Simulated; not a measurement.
A single point on CH6AlFSi2, SMILES `[F][Al]1[SiH2]C[SiH2]1`.

```yaml
crystal:
  periodic: [false, false, false]
  atoms:
    - {symbol: F, position_ang: [2.029806, -2.744840, 0.980771]}
    - {symbol: Al, position_ang: [1.157698, -1.431333, 0.495774]}
    - {symbol: Si, position_ang: [0.312657, 0.710656, 1.329286]}
    - {symbol: C, position_ang: [-0.887096, 0.620926, -0.153181]}
    - {symbol: Si, position_ang: [-0.124764, -0.592796, -1.414486]}
    - {symbol: H, position_ang: [-0.369336, 0.959293, 2.630960]}
    - {symbol: H, position_ang: [1.292637, 1.817210, 1.116057]}
    - {symbol: H, position_ang: [-1.827767, 0.185551, 0.203604]}
    - {symbol: H, position_ang: [-1.113416, 1.600234, -0.582332]}
    - {symbol: H, position_ang: [0.735692, 0.157884, -2.376974]}
    - {symbol: H, position_ang: [-1.140910, -1.339786, -2.208678]}
basis:
  gaussian: {orbitals: def2-QZVPP}
correlation: {method: mp2}
```

```sh
$ dft run in.yaml --threads 4 --pin off --events-out ev --progress --plain --max-ram 10444MiB
```

Output, abridged:

```
Functional definition: HF
2965 factors; integrals over basis functions are off by at most 7.6e-4 eV
mean field evaluation 1: about -26138.9269 eV, gradient 4.3e1 eV
mean field evaluation 2: about -26139.0477 eV, gradient 4.3e1 eV
mean field evaluation 4: about -26143.5437 eV, gradient 3.9e0 eV
mean field evaluation 8: about -26143.6451 eV, gradient 3.5e-1 eV
mean field -26143.64582456 eV, -960.7612632530 hartree, gradient 4.8e-6 eV, S^2 0.000000; 0 other end points of the search recorded, 0 dependent functions left out
17 core orbitals not correlated: weight in the atoms' cores, before any rotation towards them, 1.000 or more for the frozen orbitals, at most 0.000 for the correlated occupied ones
reference -26143.64582456 eV, -960.7612632530 hartree; 14, 14 occupied and 473, 473 virtual orbitals, 2965 factors
second order -21.72145347 eV of doubles, -0.00000000 eV of singles
Total energy: -26165.36727803 eV, -961.5595119446 hartree
```

It took 28 s on 4 threads of an Arm Neoverse V1 on a shared host, with 3.3 GiB of host memory at the peak.
